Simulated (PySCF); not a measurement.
ZnMe2(tmeda): computed shieldings and shifts

ZnMe2(tmeda), C8H22N2Zn, point group C1.

Bonds: Zn1-C2, Zn1-C6, Zn1-N10, Zn1-N15, N10-C11, N10-C12, N10-C13, C13-C14, C14-N15, N15-C16, N15-C17. C2 carries H3, H4, H5; C6 carries H7, H8, H9; C11 carries H18, H19, H20; C12 carries H21, H22, H23; C13 carries H24, H25; C14 carries H26, H27; C16 carries H28, H29, H30; C17 carries H31, H32, H33.

GIAO calculations in PySCF 2.14 on the PBE0-D3(BJ)/def2-SVP structure: isolated species, non-relativistic, equivalent atoms averaged; basis pcSseg-1 (pcSseg-2 on Zn).

Task: Give the isotropic shieldings (ppm) with B3LYP, PBE, PBE0.

Result: 
```csv
atoms,environment,B3LYP,PBE,PBE0
Zn1,"Zn bonded to 2 C, 2 N",1405,1326,1424
N10/N15,"nitrogen bonded to 3 C, Zn",213.2,209.7,221.7
C13/C14,"carbon bonded to C, N, 2 H",121.9,121.8,128.5
C11/C12/C16/C17,"carbon bonded to N, 3 H",132.3,132.6,138.4
C2/C6,"carbon bonded to Zn, 3 H",196.2,196.4,201.6
H18/H19/H20/H21/H22/H23/H28/H29/H30/H31/H32/H33,hydrogen on a carbon bonded to N,29.23,29.01,29.13
H24/H25/H26/H27,"hydrogen on a carbon bonded to C, N",29.26,28.98,29.15
H3/H4/H5/H7/H8/H9,hydrogen on a carbon bonded to Zn,32.42,32.16,32.34
HOMO–LUMO gap (eV),–,6.17,4.68,6.70
```

Task: And the chemical shifts, against references computed in the same way?

Result: 
| atoms | nucleus, reference | B3LYP | PBE | PBE0 |
| --- | --- | --- | --- | --- |
| N10/N15 | ¹⁵N, NH3 | 50.3 | 55.4 | 44.0 |
| C13/C14 | ¹³C, TMS | 57.3 | 58.2 | 55.9 |
| C11/C12/C16/C17 | ¹³C, TMS | 46.9 | 47.4 | 46.0 |
| C2/C6 | ¹³C, TMS | -17.0 | -16.4 | -17.2 |
| H18/H19/H20/H21/H22/H23/H28/H29/H30/H31/H32/H33 | ¹H, TMS | 2.15 | 2.19 | 2.14 |
| H24/H25/H26/H27 | ¹H, TMS | 2.13 | 2.21 | 2.11 |
| H3/H4/H5/H7/H8/H9 | ¹H, TMS | -1.04 | -0.96 | -1.08 |

Task: Which part of the shielding of Zn1 depends on the functional?

Result: Diamagnetic: B3LYP 2530, PBE 2530, PBE0 2530 ppm; paramagnetic: B3LYP -1125, PBE -1205, PBE0 -1107 ppm. The diamagnetic part, set mainly by inner electrons, hardly moves; the paramagnetic part goes with low-lying magnetically allowed excitations and carries the spread.

Experimental scales use liquid or dissolved standards, which lie at an offset from isolated NH3 (liquid NH3: subtract about 20 ppm).

Wall times with 33 atoms in the input: B3LYP/pcSseg-1 Zn:pcSseg-2 NMR shielding, 61 s; PBE/pcSseg-1 Zn:pcSseg-2 NMR shielding, 73 s; PBE0/pcSseg-1 Zn:pcSseg-2 NMR shielding, 81 s. They ran on 2 threads of Intel Xeon 6975P-C. The times give a sense of scale, and aren't a controlled comparison. The hosts were shared with other jobs, which can slow a run.
